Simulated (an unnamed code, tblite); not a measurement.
Spin states of W(NEt)Br4 (C2H5Br4NW), each relaxed with r2SCAN-D4/def2-SVP in the unnamed code. Electronic energies in the gas phase.

In the def2 sets W takes a core potential; there is no spin–orbit coupling. The xTB rows come from tblite.

Singlet geometry:

```xyz
13

W     1.319    0.599   -1.304
N     0.519    0.025    0.097
C    -0.226   -0.439    1.213
C    -1.718   -0.510    0.900
H     0.173   -1.431    1.495
H    -0.025    0.245    2.058
H    -2.262   -0.865    1.787
H    -2.105    0.481    0.622
H    -1.909   -1.203    0.068
Br    3.714    0.535   -0.645
Br    1.378    3.050   -0.882
Br   -0.578    1.025   -2.853
Br    1.719   -1.513   -2.557
```

Triplet geometry:

Cartesian coordinates in Å:
```
W 0.480 0.483 -1.783
N 0.193 -0.359 -0.313
C -0.073 -0.973 0.944
C -0.661 0.018 1.943
H -0.764 -1.819 0.772
H 0.874 -1.402 1.322
H -0.851 -0.487 2.901
H 0.034 0.853 2.117
H -1.609 0.431 1.568
Br 1.339 -1.230 -3.425
Br 2.874 1.269 -1.654
Br -0.153 2.875 -1.316
Br -1.683 0.343 -3.076
```

Run but left out: HF/def2-SVP, MP2/def2-SVP (singlet: restricted singlet, unstable towards broken spin symmetry); PBE-QIDH/def2-TZVP (singlet: restricted singlet, unstable in another Hartree–Fock run and untested here).

Only these spin states were relaxed.

Problem. Estimate which spin state lies lowest at each of these levels, and by how much: GFN1-xTB; GFN2-xTB; PBE-D4/def2-TZVP; r2SCAN-D4/def2-TZVP; B97M-V/def2-TZVP; PBE0-D4/def2-TZVP.

Solution. 
```
              level  triplet − singlet (kcal/mol)  lowest of these
           GFN1-xTB                          46.7          singlet
           GFN2-xTB                          52.1          singlet
   PBE-D4/def2-TZVP                          33.0          singlet
r2SCAN-D4/def2-TZVP                          33.1          singlet
   B97M-V/def2-TZVP                          33.3          singlet
  PBE0-D4/def2-TZVP                          34.0          singlet
```

The xTB methods have no term that favours high spin, so they put low spin too low.

```json
{"state": "singlet", "donor atoms": "5", "mean metal–ligand distance (Å)": "2.332", "range (Å)": "1.71–2.49", "Mulliken spin on the metal (PBE0)": "0"}
{"state": "triplet", "donor atoms": "5", "mean metal–ligand distance (Å)": "2.361", "range (Å)": "1.72–2.52", "Mulliken spin on the metal (PBE0)": "0.99"}
```

⟨S²⟩ at PBE0-D4/def2-SVP: singlet 0.00 (pure 0.00).

Run times (inputs of 13 atoms), on AMD EPYC 7R13: r2SCAN-D4/def2-TZVP single point in the unnamed code (2 runs), 14 to 18 s each on one NVIDIA H100 GPU, with 2 threads; PBE0-D4/def2-TZVP single point in the unnamed code (2 runs), 16 s each on one NVIDIA H100 GPU, with 2 threads; r2SCAN-D4/def2-SVP relaxation in the unnamed code (2 runs), 37 s each on one NVIDIA H100 GPU, with 2 threads. The hosts and some GPUs were shared, so the times are rough. The unnamed code was a development build.
